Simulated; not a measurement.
Ra3+, configuration [Xe] 4f14 5d9 6s2 6p5 7p1 (not the ground configuration).

Calculated with a radial shooting solver on a logarithmic mesh with Libxc functionals: scalar-relativistic Kohn-Sham, Wu-Cohen GGA, spin-unpolarised, spherical densities, finite nucleus; Fermi nuclear charge, rms radius 5.7211 fm.

Energy parts (eV):
| part | energy |
|---|---|
| total | -679102.84 |
| kinetic | 784235.19 |
| electron-nucleus | -1704168.99 |
| Hartree | 252617.19 |
| exchange-correlation | -11786.22 |

Orbitals (lengths in bohr, moments of r in powers of bohr; <r^-3> diverges for s and p1/2):
| orbital | occ. | eigenvalue (eV) | <1/r> | <r> | <r^-3> |
|---|---|---|---|---|---|
| 1s | 2 | -104151.2 | 113.5 | 0.01457 | - |
| 2s | 2 | -19174.95 | 26.72 | 0.06121 | - |
| 2p | 6 | -16173.93 | 22.83 | 0.05640 | 39410 |
| 3s | 2 | -4785.784 | 9.881 | 0.1579 | - |
| 3p | 6 | -3942.190 | 8.774 | 0.1611 | 9395 |
| 3d | 10 | -3157.043 | 8.181 | 0.1463 | 1085 |
| 4s | 2 | -1202.898 | 4.293 | 0.3440 | - |
| 4p | 6 | -926.6605 | 3.816 | 0.3687 | 2408 |
| 4d | 10 | -630.8199 | 3.444 | 0.3841 | 250.7 |
| 4f | 14 | -311.0521 | 3.089 | 0.3873 | 54.41 |
| 5s | 2 | -279.4618 | 1.899 | 0.7293 | - |
| 5p | 6 | -196.3123 | 1.645 | 0.8205 | 535.2 |
| 5d | 9 | -104.7314 | 1.344 | 0.9792 | 43.97 |
| 6s | 2 | -65.7847 | 0.8195 | 1.598 | - |
| 6p | 5 | -45.0106 | 0.6757 | 1.906 | 95.28 |
| 7p | 1 | -17.0728 | 0.3047 | 4.149 | 20.29 |

The highest occupied level is 7p at -17.073 eV. The electron density at the nucleus is 4.845e+06 e/bohr^3 (large components only).

Time and hardware: the run behind this took 0.22 s of wall time on one thread (processor not recorded).
